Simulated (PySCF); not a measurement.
A species of formula C7H6N2 has this rotational fingerprint, computed with wB97X-D/def2-SVPD in PySCF (dipole) on a GFN2-xTB geometry, gas phase:

- Rotational constants: A = 5854, B = 864.2, C = 756.6 MHz
- Dipole components: |μa| = 1.03 D, |μb| = 4.09 D, |μc| = 0.00 D
- Inertial defect: -3.16 u·Å²
- κ: -0.96

Task: Which structure is it? (One computed conformer of each.)
A. `CC#Cc1cccnn1`
B. `[H]/[N:9]=[CH:8]/[CH:7]=[C:6]=[CH:5]/[CH:4]=[CH:3]\[C:2]#[N:1]` with C3–C4–C5–C6 -178°, C6–C7–C8–N9 -179°
C. `c1ccn2ccnc2c1` (imidazo[1,2-a]pyridine)

Result: A. It is CC#Cc1cccnn1, a near-prolate asymmetric top. The candidates at the same level (rigid rotor, commonest isotopes):

| SMILES | A (MHz) | B (MHz) | C (MHz) | μa (D) | μb (D) | μc (D) | Δ (u·Å²) | point group | rotor |
| --- | --- | --- | --- | --- | --- | --- | --- | --- | --- |
| c1ccn2ccnc2c1 | 4066 | 1755 | 1226 | 2.02 | 2.75 | 0.00 | 0.00 | Cs | asymmetric top |
| [H]/N=C/C=C=C/C=C\C#N | 6764 | 531.5 | 512.6 | 1.82 | 2.64 | 1.30 | -39.65 | C1 | near-prolate asymmetric top |
| CC#Cc1cccnn1 | 5854 | 864.2 | 756.6 | 1.03 | 4.09 | 0.00 | -3.16 | near Cs | near-prolate asymmetric top |

`[H]/N=C/C=C=C/C=C\C#N` has B 38 % too low; `c1ccn2ccnc2c1` has B 103 % too high. No structure here is proved a minimum.

Timing: 3 timed runs behind this (TDDFT wB97X-D/def2-SVPD; inputs of 15 atoms) needed 65 s to 2.2 min of wall time each, on one thread of Arm Neoverse V1 or Intel Xeon at 2.5 GHz (where recorded). Some hosts were shared, so the times are rough.
